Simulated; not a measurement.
CH5InS2, SMILES [CH3][In]([SH])[SH].

Geometry optimised at B3LYP-D3(BJ)/def2-SVP. The structure was generated by enumeration; whether it is a known compound was not checked. The def2 effective core potentials stand for the cores of In; spin–orbit coupling is left out. One conformer was computed; it need not be the lowest.

Two levels are set side by side: PBE/def2-SVPD and PBE0/def2-SVPD. Energy differences of separate SCF runs at the same geometry; the states with an electron removed or added have multiplicity 2 and 2. Differences are taken from unrounded values.

```tsv
quantity	PBE
vertical ionisation energy (eV)	8.77
vertical singlet–triplet gap (eV)	4.02
```

### Question
These are the PBE values. What does PBE0 give? (The exact figures need the calculation; the answer reports its results.)

### Answer

```csv
quantity,PBE0,PBE minus PBE0
vertical ionisation energy (eV),9.10,-0.34
vertical singlet–triplet gap (eV),4.46,-0.44
```
